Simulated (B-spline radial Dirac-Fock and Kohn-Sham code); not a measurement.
**No⁺: non-radiative channels of the N3 vacancy**

System: No⁺ in the configuration [Rn] 5f14 7p1 (an excited configuration).

Model: independent-particle rates on relativistic LDA orbitals of the hole state (multipoles up to L = 3, Coulomb Auger matrix elements, transition energies from Dirac-Fock). Program: a radial B-spline solver. Kinetic energies are configuration averages from the vacuum level; the two-hole energies are estimated from single-hole states.

```tsv
transition	kinetic energy (eV)	width (meV)	share (%)
N3-N5O3	67.01	1430	14.8
N3-N4O4	124.5	216	2.2
N3-N4O5	140.5	311	3.2
N3-N5O4	197.7	1320	13.6
N3-N5O5	214.9	1560	16.1
N3-N4O6	288.6	79.2	0.8
N3-N6O1	296.1	126	1.3
N3-N5P1	302.5	247	2.6
N3-N7O1	316.4	297	3.1
N3-N5P2	331.9	226	2.3
N3-N5P3	350.7	176	1.8
N3-N5O6	362.4	218	2.3
N3-N5O7	365.0	264	2.7
N3-N7O2	404.9	204	2.1
N3-N6O3	495.8	554	5.7
N3-N7O3	516.2	670	6.9
N3-N6O5	643.6	80.2	0.8
N3-N7O5	664.0	113	1.2
N3-N7O6	811.7	79.5	0.8
N3-N7O7	814.5	92.2	1.0
N3-O3O4	977.7	99.0	1.0
N3-O3O5	995.6	130	1.3
N3-O3O6	1140.4	81.9	0.8
N3-O3O7	1143.2	97.5	1.0
```

Coster-Kronig rates are the weakest part of this model and often come out 1.5 to 2.5 times too large. The listed channels hold 89 % of the non-radiative rate. Summed by principal shells, of 9.69 eV in all: NNO 80.7 %, NNP 10.1 %, NOO 7.4 %, NOP 1.0 %, NNN 0.7 %.

Values without a named source are computed, but for edge energies of neutral atoms, which are taken from tables.
